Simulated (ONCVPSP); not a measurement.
Cutoff test, tantalum (Ta), ONCV

- Element: Ta
- Generator: ONCVPSP 4.0.1
- Type: optimised norm-conserving Vanderbilt (ONCV)
- Functional: PBE
- Relativity: fully relativistic
- Frozen core: [Kr] 4d10
- Valence charge: 27
- Reference configuration: 4f14 5s2 5p6 5d3 6s2
- Partial waves: 5s+6s: rc 1.95 bohr, ncon 3, nbas 8, qcut 6.8 1/bohr, 2 projectors; 5p: rc 1.80 bohr, ncon 4, nbas 8, qcut 7.5 1/bohr, 1 projector; 5d: rc 2.85 bohr, ncon 4, nbas 8, qcut 5.1 1/bohr, 1 projector; 4f: rc 1.00 bohr, ncon 3, nbas 7, qcut 20.5 1/bohr, 2 projectors, debl 2.9 Ha
- Local potential: polynomial inside 0.65 bohr (lpopt 5, dvloc0 3 Ha)
- Core correction: polynomial model core, fcfact 0.35

Open shells are filled in proportion to 2j + 1.

Q: For each optimised wave give the share of its norm inside rc, the residual kinetic energy above qcut (Ha) and the cutoffs (Ha) for errors of 10, 1, 0.1 and 0.01 mHa per electron.

A:

```csv
wave,norm inside rc,residual KE,10 mHa,1 mHa,0.1 mHa,0.01 mHa
5s,0.976,2.7e-07,9.2,14.1,17.3,19.7
6s,0.092,3.8e-07,4.4,13.2,17.0,19.8
5p j=3/2,0.855,1.4e-06,7.7,17.6,22.1,25.5
5p j=1/2,0.907,8.7e-07,9.0,11.7,20.4,24.6
5d j=5/2,0.752,3.1e-06,7.3,9.4,10.9,12.3
5d j=3/2,0.786,4.0e-06,7.6,9.6,11.1,12.4
4f j=7/2,0.870,7.1e-08,137.0,156.5,172.6,185.5
f projector 2 j=7/2,0.078,3.7e-08,126.9,150.1,168.9,183.8
4f j=5/2,0.877,7.0e-08,137.4,156.7,172.7,185.5
f projector 2 j=5/2,0.077,3.9e-08,127.2,150.4,169.2,184.0
```

The occupied waves need 157 Ha and 173 Ha for 1 and 0.1 mHa. Note: ghosts flagged at negative energy: s at -543.8 eV, p3/2 at -264.1 eV, p1/2 at -213.2 eV; GHOST(+) flagged for d5/2 at 31.8 eV, d3/2 at 44.9 eV. A true bound ghost makes a file unfit for plane-wave use. 1 of 4 tests not solved or not reliable.

Time and hardware: the ONCVPSP run behind this took 7 s of wall time on one thread (processor not recorded).
